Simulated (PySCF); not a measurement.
Electron correlation in Am⁸⁴⁺ (americium, charge +84)

[Ne] 3s1, 2S determinant. Computed with PySCF 2.14 in an uncontracted even-tempered set (16 s from 32 bohr⁻², ratio 2.5; 13 p from 41 bohr⁻², ratio 2.5; 4 d from 150 bohr⁻², ratio 2.7; 4 f from 220 bohr⁻², ratio 2.7), with scalar relativity by spin-free X2C-1e. Frozen: 1s2; 9 electrons correlated; the 18 highest virtual orbitals of each spin left out.

```csv
level,correlation energy (mhartree)
CCSD,-391.66
(T),-0.04
CCSD(T),-391.70
```

Diagnostics: T1 = 2.2e-05, D1 = 0.0001, largest double amplitude 0.001.

Q: Is a single reference adequate?

A: Yes, within this model without spin-orbit coupling: T1 lies below 0.03 and no double amplitude reaches 0.07.

At this charge the one-electron X2C treatment keeps the bare 1/r₁₂, with no two-electron picture change or Breit term. The effect here is smaller than on the frozen 1s shell; and a scalar Hamiltonian misses the large spin-orbit splitting of the p shells.
